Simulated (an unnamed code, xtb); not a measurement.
One start relaxed at several levels (xtb for GFN2-xTB, else the unnamed code in def2-TZVP with def2 ECPs; the unnamed code runs restricted): HfHCl3, start shape: trigonal monopyramidal, Cl at the apex.

```xyz
5

Hf    -0.0507    -0.4367    -0.3666
Cl     0.8061     1.3795     1.5451
Cl    -0.1970     1.6030    -2.2388
Cl    -2.2576    -1.0429     1.1985
H      1.6994    -1.5028    -0.1381
```
Charge 0, spin multiplicity 1.

Bonds are judged by distance (1.2 times the sum of covalent radii, 1.32 for bridging hydrogen, 1.5 where pieces are held stiffly; atoms across a flat four-ring of two O, N, S or halogen bridges, and doubly bridged s-block atoms, are not joined).

```csv
level,first stationary point,lowering from it (kcal/mol),final structure,point group,Cl–Hf bonds (Å),Hf–H bonds (Å),lowest mode (cm⁻¹),"rough cost (core-s, shared machine)"
GFN2-xTB,minimum,0.0,"same bonds, tetrahedral",C3v,2.291,1.819,68,-
PBE,minimum,0.0,"same bonds, tetrahedral",C3v,2.330,1.836,84,100
PBE0,minimum,0.0,"same bonds, tetrahedral",C3v,2.320,1.826,87,200
```

Spin–orbit coupling is left out, which matters for heavy atoms.
